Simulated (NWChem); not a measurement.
System: C2H6F2OSi; SMILES OC[C@@H](F)[SiH2]F

Parts of the log:

```
             Northwest Computational Chemistry Package (NWChem) 7.3.0
             --------------------------------------------------------

 C1  symmetry detected

                             Geometry "geometry" -> ""
                             -------------------------

 Output coordinates in angstroms (scale by  1.889725989 to convert to a.u.)

  No.       Tag          Charge          X              Y              Z
 ---- ---------------- ---------- -------------- -------------- --------------
    1 O                    8.0000    -0.12148516    -2.74290287     0.30727765
    2 C                    6.0000    -0.71657411    -1.54756501    -0.09873368
    3 C                    6.0000     0.13395540    -0.35247538     0.27613363
    4 F                    9.0000     1.38451946    -0.52889907    -0.32772873
    5 Si                  14.0000    -0.53930590     1.34119656    -0.24835964
    6 F                    9.0000     0.38660880     2.49299208     0.42683247
    7 H                    1.0000     0.77671359    -2.73655582    -0.04570752
    8 H                    1.0000    -1.69581569    -1.47066393     0.40149192
    9 H                    1.0000    -0.90628139    -1.53370395    -1.19264625
   10 H                    1.0000     0.30047375    -0.36694589     1.36953395
   11 H                    1.0000    -1.93094502     1.51123795     0.25646273
   12 H                    1.0000    -0.46642343     1.48650802    -1.72665449

 Effective nuclear repulsion energy (a.u.)     316.8477420898

  xc_inp: hfexch multiplicative factor not found.

                                 NWChem DFT Module
                                 -----------------

 Summary of "ao basis" -> "ao basis" (spherical)
 ------------------------------------------------------------------------------
       Tag                 Description            Shells   Functions and Types
 ---------------- ------------------------------  ------  ---------------------
 O                          6-31+g*                  8       18   4s3p1d
 C                          6-31+g*                  8       18   4s3p1d
 F                          6-31+g*                  8       18   4s3p1d
 Si                         6-31+g*                 10       22   5s4p1d
 H                          6-31+g*                  2        2   2s

[...]

                                NWChem TDDFT Module
                                -------------------

            General Information
            -------------------
           No. of orbitals :     248
            Alpha orbitals :     124
             Beta orbitals :     124
        Alpha frozen cores :       0
         Beta frozen cores :       0
     Alpha frozen virtuals :       0
      Beta frozen virtuals :       0
         Spin multiplicity :       1
    Number of AO functions :     124
        Use of symmetry is : off
      Symmetry adaption is : off
         Schwarz screening :  0.10D-07

              XC Information
              --------------
              Hartree-Fock (Exact) Exchange   1.00

             TDDFT Information
             -----------------
          Calculation type : CIS
         Wavefunction type : Restricted singlets
          No. of electrons :      58
           Alpha electrons :      29
            Beta electrons :      29
              No. of roots :       6
          Max subspacesize :    5200
            Max iterations :     100
               Target root :       1
           Target symmetry : none
      Symmetry restriction : off
                 Algorithm : Optimal
        Davidson threshold :  0.10D-03

    6 smallest eigenvalue differences (eV)
--------------------------------------------------------
  No. Spin  Occ  Vir  Irrep   E(Occ)    E(Vir)   E(Diff)
--------------------------------------------------------
    1    1   29   30 a        -0.454     0.062    14.065
    2    1   29   31 a        -0.454     0.065    14.138
    3    1   29   32 a        -0.454     0.070    14.268
    4    1   28   30 a        -0.474     0.062    14.607
    5    1   29   33 a        -0.454     0.084    14.647
    6    1   28   31 a        -0.474     0.065    14.680
--------------------------------------------------------

  Entering Davidson iterations
  Restricted singlet excited states

  Iter   NTrls   NConv    DeltaV     DeltaE      Time
  ----  ------  ------  ---------  ---------  ---------
    1      6       0     0.61E-01   0.10+100        9.9
    2     12       0     0.48E-01   0.38E-01        9.9
    3     18       0     0.33E-01   0.10E-01        9.8
    4     24       0     0.30E-01   0.35E-02        9.9
    5     30       0     0.49E-01   0.92E-02        9.8
    6     36       0     0.40E-01   0.13E-01        9.9
    7     42       0     0.28E-01   0.33E-02        9.9
    8     48       0     0.18E-01   0.17E-02        9.9
    9     54       0     0.87E-02   0.46E-03        9.9
   10     60       1     0.42E-02   0.10E-03       10.0
   11     65       2     0.15E-02   0.17E-04        9.9
   12     69       2     0.42E-03   0.14E-05        9.7
   13     73       4     0.14E-03   0.92E-07        9.6
   14     75       6     0.46E-04   0.83E-08        9.4
  ----  ------  ------  ---------  ---------  ---------
  Convergence criterion met

  Ground state a        -641.930627114626 a.u.

  ----------------------------------------------------------------------------
  Root   1 singlet a              0.326063718 a.u.                8.8726 eV
  ----------------------------------------------------------------------------
     Transition Moments    X  0.15085   Y  0.12173   Z -0.00395
     Dipole Oscillator Strength                    0.0081709613
     Electric Quadrupole                           0.0000006237
     Magnetic Dipole                               0.0000036299
     Total Oscillator Strength                     0.0081752149

[...]
```

Level: Hartree-Fock/6-31+G* (spherical d), CIS. Geometry: optimised at PBE0/def2-SVP.

Problem. Which NWChem input produces such a log?

Solution. One answer among several that fit: the input that was run:
```
start job
memory heap 200 mb stack 900 mb global 1100 mb
geometry units angstroms noautoz
  O     -0.205987    -2.737208     0.310370
  C     -0.691048    -1.530380    -0.195684
  C      0.121068    -0.355322     0.306184
  F      1.448081    -0.573263    -0.082691
  Si    -0.407011     1.350466    -0.332814
  F      0.428863     2.483513     0.477960
  H      0.737768    -2.759836     0.109835
  H     -1.736442    -1.420635     0.136221
  H     -0.698112    -1.523492    -1.305967
  H      0.105334    -0.362179     1.412153
  H     -1.857052     1.564848    -0.064783
  H     -0.088207     1.477126    -1.779916
end
basis spherical
  O library 6-31+g*
  C library 6-31+g*
  F library 6-31+g*
  Si library 6-31+g*
  H library 6-31+g*
end
dft
  xc hfexch
  iterations 150
end
tddft
  cis
  nroots 6
  notriplet
end
task tddft energy
```
